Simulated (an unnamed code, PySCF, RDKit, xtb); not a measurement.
Pair of molecules: H2O (SMILES O) (first 3 atoms) with CHF3 (SMILES FC(F)F); geometry from B3LYP-D3(BJ)/def2-TZVP, rigid monomers moved along the line of their centres of mass till O1···H8 is 1.97 Å.
(charge 0, multiplicity 1):
```xyz
8

O      0.20833    -0.05705     0.03326
H      0.33080     0.77345    -0.43858
H      0.69397    -0.71782    -0.47160
F      0.61368     1.14283     3.44875
C      0.22218    -0.08752     3.07122
F     -0.90105    -0.39116     3.74315
F      1.17749    -0.95904     3.44152
H      0.06196    -0.12641     1.99470
```

Counterpoise-corrected where a basis set is named; no monomer relaxation. RDKit's UFF carries no charges.

The values were computed with the unnamed code; PySCF for the dispersion terms; RDKit for the force fields; xtb for the GFN methods. Each number belongs to the level named beside it.

One of these levels gives 14.24 kcal/mol for the interaction energy. Which?
A. PBE-D4/def2-TZVPPD
B. B3LYP/def2-TZVPPD
C. UFF
D. GFN-FF

C, UFF. The others give -4.71 (GFN-FF), -2.78 (PBE-D4/def2-TZVPPD), -2.08 (B3LYP/def2-TZVPPD)
